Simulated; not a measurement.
Values are calculated unless marked as measured or tabulated.
Q: Coulomb parameter of the 4f shell of the thulium ion Tm3+ in the model configuration [Xe] 4f11 6s1, as a second difference U = [E(n + 0.5) + E(n - 0.5) - 2 E(n)] / (0.5)^2 with all orbitals relaxed. "Bare": the charge of the atom changes with n. "Screened": the 6s shell takes up the change at fixed total charge, which measures U(4f,4f) + U(6s,6s) - 2 U(4f,6s). Code: a radial shooting solver on a logarithmic mesh with Libxc functionals. Model: scalar-relativistic Kohn-Sham, PBE, spin-unpolarised, spherical densities, finite nucleus; Fermi nuclear charge, rms radius 5.2256 fm. Estimate both.

A: U(bare) = 21.190 eV, U(screened by 6s) = 9.058 eV, against the Slater integral F0(4f,4f) = 35.354 eV with frozen orbitals.

Run times: 5 timed runs behind this needed 0.14 to 0.15 s of wall time each (median 0.15 s), on one thread of Arm Neoverse V2. The hosts were shared with other jobs.
